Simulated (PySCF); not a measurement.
## First hyperpolarisability: SMILES Fc1ccc(Cl)cc1, C6H4ClF

Molfile (atoms numbered from 1):
```
C6H4ClF
     RDKit          3D

 12 12  0  0  0  0  0  0  0  0999 V2000
   -2.0267    0.1916   -0.0414 F   0  0  0  0  0  0  0  0  0  0  0  0
   -0.6978    0.1314   -0.0073 C   0  0  0  0  0  0  0  0  0  0  0  0
    0.0347    1.3120    0.0277 C   0  0  0  0  0  0  0  0  0  0  0  0
    1.4248    1.2488    0.0633 C   0  0  0  0  0  0  0  0  0  0  0  0
    2.0598    0.0070    0.0634 C   0  0  0  0  0  0  0  0  0  0  0  0
    3.7898   -0.0708    0.1076 Cl  0  0  0  0  0  0  0  0  0  0  0  0
    1.3167   -1.1727    0.0283 C   0  0  0  0  0  0  0  0  0  0  0  0
   -0.0736   -1.1103   -0.0074 C   0  0  0  0  0  0  0  0  0  0  0  0
   -0.4898    2.2692    0.0267 H   0  0  0  0  0  0  0  0  0  0  0  0
    2.0216    2.1617    0.0912 H   0  0  0  0  0  0  0  0  0  0  0  0
    1.8295   -2.1356    0.0289 H   0  0  0  0  0  0  0  0  0  0  0  0
   -0.6814   -2.0164   -0.0354 H   0  0  0  0  0  0  0  0  0  0  0  0
  1  2  1  0
  2  3  1  0
  3  4  2  0
  4  5  1  0
  5  6  1  0
  5  7  2  0
  7  8  1  0
  8  2  2  0
  3  9  1  0
  4 10  1  0
  7 11  1  0
  8 12  1  0
M  END
```

Computed with quadratic response CAM-B3LYP/aug-cc-pVDZ first hyperpolarisability, Taylor convention, gas phase (PySCF 2.14.0). Geometry: PBE0-D3(BJ)/def2-SVP.

(1) What is the first hyperpolarisability, and how does it disperse?

(2) Which lowest excitations, dipole and polarisabilities go with it?

Results:

(1) In 10⁻³⁰ esu, Taylor convention; the vector part is βᵢ = ⅓ Σⱼ (βᵢⱼⱼ + βⱼᵢⱼ + βⱼⱼᵢ); β∥ is 3/5 of the vector part along the dipole, the dipole points from − to +:
| process | λ (nm) | β vector norm | β∥ | β HRS | depolarisation ratio |
| --- | --- | --- | --- | --- | --- |
| static β(0;0,0) | ∞ | 0.50 | 0.30 | 0.22 | 4.46 |
| second harmonic β(−2ω;ω,ω) | 1907 | 0.49 | 0.30 | 0.21 | 4.25 |
| Pockels β(−ω;ω,0) | 1907 | 0.50 | 0.30 | – | – |
| second harmonic β(−2ω;ω,ω) | 1064 | 0.46 | 0.28 | 0.21 | 3.69 |
| Pockels β(−ω;ω,0) | 1064 | 0.49 | 0.30 | – | – |

(2) S1 5.15 eV (f = 0.020); S2 5.89 eV (f = 0.068); S3 6.23 eV (f = 0.001); dipole 0.25 D; isotropic α 83.0 au static, 83.3 au at 1907 nm, 83.9 au at 1064 nm, 84.2 au at 953.5 nm, 87.2 au at 532 nm.

The PySCF run behind this (12 atoms in its input) needed 33 s of wall time on one thread of Arm Neoverse V2, with a peak memory of 0.89 GiB. The host was shared with other jobs, which can slow a run.
